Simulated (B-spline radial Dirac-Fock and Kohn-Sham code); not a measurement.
EELS cross sections of the Se M4 edge

System: the Se atom, [Ar] 3d10 4s2 4p4. Calculated with an atomic code on a B-spline grid, using the first Born approximation with generalised oscillator strengths from a Dirac-Hartree-Slater potential (longitudinal and transverse terms; continuum final states only, so no white lines or fine structure). The edge is taken at 63.97 eV (orbital energy of the model).

Input of the calculation (task.json; shells as n, l, electrons):

```json
{"items": [{
  "Z": 34,
  "q": 0,
  "cfg": [[1, 0, 2], [2, 0, 2], [2, 1, 6], [3, 0, 2], [3, 1, 6], [3, 2, 10], [4, 0, 2], [4, 1, 4]],
  "A": 80,
  "rrms": 4.14,
  "do": "eels",
  "beams": [[60, 5], [60, 20], [80, 20], [80, 50], [100, 5], [100, 10], [120, 5], [120, 10], [120, 20], [200, 5], [200, 10], [200, 50], [300, 5], [300, 10]]
}]}
```

Command: `python xray2_run.py task.json out`

Generalised oscillator strength df/dE of the whole subshell in 10⁻³ per eV, against momentum transfer:

```csv
q (1/a₀),125 eV above,200 eV above,250 eV above,300 eV above
0.0400,20.3,12.6,8.98,6.53
0.0527,20.3,12.6,8.98,6.53
0.0695,20.3,12.6,8.98,6.53
0.0916,20.3,12.6,8.98,6.54
0.121,20.3,12.6,8.99,6.54
0.159,20.3,12.6,9.00,6.55
0.210,20.3,12.6,9.01,6.56
0.277,20.3,12.6,9.03,6.58
0.365,20.2,12.6,9.07,6.61
0.481,20.2,12.7,9.14,6.67
0.634,20.1,12.8,9.25,6.77
0.836,19.8,13.0,9.44,6.95
1.10,19.3,13.2,9.75,7.25
1.45,18.2,13.5,10.2,7.74
1.91,15.9,13.5,10.8,8.48
2.52,11.7,12.6,11.2,9.35
3.33,6.40,9.10,9.67,9.34
4.39,2.71,4.26,5.30,6.21
5.78,0.952,1.57,1.98,2.39
7.62,0.293,0.500,0.654,0.815
10.0,0.0864,0.137,0.177,0.222
13.2,0.0194,0.0294,0.0372,0.0458
17.5,0.00300,0.00448,0.00558,0.00678
23.0,0.000335,0.000494,0.000608,0.000730
30.3,2.73e-05,3.96e-05,4.84e-05,5.75e-05
40.0,1.64e-06,2.35e-06,2.85e-06,3.36e-06
```

As q goes to zero the values tend to the optical oscillator strength. At 300 eV above the edge the largest value on this grid is at q = 2.52 per a₀; a free electron at rest would take up the loss of 364 eV at q = 5.17 per a₀, where the Bethe ridge forms once the loss is well above the edge energy.
